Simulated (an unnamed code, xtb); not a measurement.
Ranking isomers of C4H5N3O2

5 gas-phase structures of C4H5N3O2, from a drawn sample of its isomers (lower ones may exist). Each was relaxed with GFN2-xTB; where two conformers were screened, the lower at r2SCAN-D4/def2-SVP is listed:

A. `COC(=O)c1cn[nH]n1`, a singlet
B. `COC(=O)c1nc[nH]n1`, a singlet
C. `COc1ncnn1C=O`, a singlet
D. `Cn1ncnc1OC=O`, a singlet
E. `CC(=O)Oc1ncn[nH]1`, a singlet

Q: Which do you expect lowest at r2SCAN-D4/def2-SVP, and how would the others follow?

A: Calculated order at r2SCAN-D4/def2-SVP: E (0.0), B (25.9), D (53.7), A (65.9), C (72.4) kJ/mol.

Energies above the lowest of each column, in kJ/mol; the last columns are at B3LYP/def2-SVP geometries (a dash: not run or not comparable):

```tsv
structure	GFN2-xTB	HF/STO-3G	r2SCAN-D4/def2-SVP	B3LYP/def2-SVP	CCSD(T)/def2-SVP + ΔMP2/def2-TZVPP
E	0.0	0.0	0.0	0.0	0.0
B	54.7	26.0	25.9	25.4	21.7
D	19.9	37.5	53.7	49.4	43.3
A	96.2	66.0	65.9	67.2	–
C	40.6	36.5	72.4	66.9	–
```

Every level run on E puts it lowest or level with the lowest. Flexible structures stand in one conformer each, not always the lowest. Frequencies (GFN2-xTB) were run for B, D, E alone. ΔMP2 is the change of the MP2 energy from the smaller to the larger basis.

Over these structures GFN2-xTB departs from r2SCAN-D4/def2-SVP by 25.2 kJ/mol on average once a common shift is removed. The r2SCAN-D4/def2-SVP energy: about 2.2 s on a shared host (unnamed code).

Hardware for the timed runs behind this: 4 threads of Arm Neoverse V1. The machines were shared with other jobs. The unnamed code was a development build.
